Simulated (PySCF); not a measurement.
**Two-component Hartree-Fock for Fm(63+) (fermium, charge +63)**

Start: [Kr] 4d1; 4d3/2 filled at m_j = +3/2. Calculated with PySCF 2.14 in an even-tempered Gaussian basis (15 s from 12 bohr⁻², ratio 2.8; 14 p from 15 bohr⁻², ratio 2.8; 9 d from 15 bohr⁻², ratio 2.8; 3 f from 54 bohr⁻², ratio 3): generalised Hartree-Fock with the X2C-1e Hamiltonian and a Gaussian nucleus; one run each with spin-orbit coupling (SO) switched off, then screened by Boettger's factors.

```csv
spinor shell,electrons,"ε, spin-free (eV)","ε, screened SO (eV)",weight of nominal j (screened SO),"rms radius, screened SO (bohr)"
1s1/2,2,-146752.7,-146611.9,1.000,0.0134
2s1/2,2,-31635.0,-31587.8,1.000,0.0542
2p1/2,2,-26273.1,-30665.6,1.000,0.0450
2p3/2,4,-26273.1,-24814.6,1.000,0.0557
3s1/2,2,-10970.3,-10953.1,1.000,0.138
3p1/2,2,-9475.8,-10546.3,1.000,0.130
3p3/2,4,-9475.8,-9103.5,1.000,0.150
3d3/2,4,-8338.5,-8500.8,1.000,0.129
4s1/2,2,-5157.9,-5151.8,1.000,0.288
4p1/2,2,-4618.2,-4977.7,1.000,0.279
4p3/2,4,-4618.2,-4491.0,1.000,0.307
4d3/2,1,-4189.4,-4244.6,1.000,0.292
```

(1) Where does 3d5/2 lie, and what is the 3d spin-orbit splitting (screened SO)?

```csv
quantity,spin-free,screened SO
E (hartree),-31335.84786,-31492.58908
M_J,3/2,3/2
⟨J²⟩,3.930,3.750
⟨L²⟩,6.001,6.325
⟨S²⟩,0.750,1.074
```

Each row is a mean over spinors that exchange with the open shell spreads, by up to 19.550 eV (4p1/2).

Breit and QED terms are absent; they matter most for the inner s and p1/2 levels.

Densities and radii are taken from the X2C orbitals without a picture-change correction, which distorts them close to the nucleus.

Without spin-orbit coupling the j labels of p, d and f shells carry no meaning; the spin-free column gives the mean over the occupied spinors of each nl shell, and its ⟨J²⟩ belongs to a mixture of degenerate components.

Answers

(1) At -8217.7 eV, 283.10 eV above 3d3/2.
